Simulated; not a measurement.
Values are calculated unless marked as measured or tabulated.
All-electron atom: Cm LXV in [Ar] 3d10 4s2 4p2. Code: a radial shooting solver on a logarithmic mesh with Libxc functionals. Model: non-relativistic Kohn-Sham, LB94 model potential, spin-polarised, spherical densities, point nucleus; open shells are filled with parallel spins first (spin-orbit coupling, left out, can overturn this in heavy ions); relativity is left out, which matters for an element this heavy.

Radial electron density D(r) = 4 pi r^2 rho(r):

| r (bohr) | D(r) (e/bohr) | spin D(r) |
|---|---|---|
| 0.0005878 | 2.487 | -0.0000329 |
| 0.0006627 | 3.116 | -0.0000389 |
| 0.0007472 | 3.897 | -0.0000447 |
| 0.0008425 | 4.865 | -0.0000497 |
| 0.0009424 | 5.971 | -0.0000519 |
| 0.001063 | 7.417 | -0.0000490 |
| 0.001198 | 9.187 | -0.0000359 |
| 0.001351 | 11.34 | -0.00000455 |
| 0.001523 | 13.95 | 0.0000579 |
| 0.001717 | 17.09 | 0.000172 |
| 0.001936 | 20.83 | 0.000372 |
| 0.002183 | 25.25 | 0.000708 |
| 0.002461 | 30.43 | 0.00126 |
| 0.002753 | 36.01 | 0.00209 |
| 0.003104 | 42.80 | 0.00347 |
| 0.0035 | 50.45 | 0.00566 |
| 0.003946 | 58.89 | 0.00906 |
| 0.004449 | 68.03 | 0.0143 |
| 0.005016 | 77.64 | 0.0223 |
| 0.005656 | 87.45 | 0.0343 |
| 0.006377 | 97.04 | 0.0521 |
| 0.00719 | 106.0 | 0.0783 |
| 0.008042 | 113.2 | 0.113 |
| 0.009067 | 119.3 | 0.166 |
| 0.01022 | 123.2 | 0.239 |
| 0.01153 | 124.7 | 0.339 |
| 0.013 | 124.0 | 0.472 |
| 0.01465 | 121.5 | 0.643 |
| 0.01652 | 118.2 | 0.855 |
| 0.01863 | 115.5 | 1.10 |
| 0.021 | 114.9 | 1.38 |
| 0.02349 | 117.5 | 1.63 |
| 0.02649 | 124.5 | 1.86 |
| 0.02986 | 135.6 | 2.01 |
| 0.03367 | 149.1 | 2.00 |
| 0.03796 | 162.2 | 1.80 |
| 0.0428 | 171.7 | 1.40 |
| 0.04826 | 174.5 | 0.858 |
| 0.05441 | 169.9 | 0.321 |
| 0.06135 | 159.4 | 0.0179 |
| 0.06862 | 148.3 | 0.152 |
| 0.07737 | 139.8 | 0.863 |
| 0.08724 | 138.7 | 2.05 |
| 0.09836 | 144.6 | 3.30 |
| 0.1109 | 152.5 | 4.00 |
| 0.125 | 154.3 | 3.63 |
| 0.141 | 143.6 | 2.24 |
| 0.159 | 119.9 | 0.606 |
| 0.1792 | 89.18 | -0.00160 |
| 0.2005 | 62.37 | 1.20 |
| 0.226 | 42.09 | 4.23 |
| 0.2548 | 31.31 | 7.65 |
| 0.2873 | 25.83 | 9.62 |
| 0.324 | 20.85 | 9.18 |
| 0.3653 | 14.60 | 6.83 |
| 0.4118 | 8.305 | 3.97 |
| 0.4643 | 3.704 | 1.79 |
| 0.5236 | 1.261 | 0.616 |
| 0.5856 | 0.3531 | 0.174 |
| 0.6603 | 0.06591 | 0.0330 |
| 0.7444 | 0.008592 | 0.00438 |
| 0.8394 | 0.0007514 | 0.000390 |

D(r) has 3 maxima, at r = 0.0117, 0.0475, 0.120 bohr, and minima at 0.0203, 0.0838 bohr, inside which lie 1.94, 11.55 electrons.

Timing: the calculation behind this needed 0.16 s of wall time on one thread (processor not recorded).
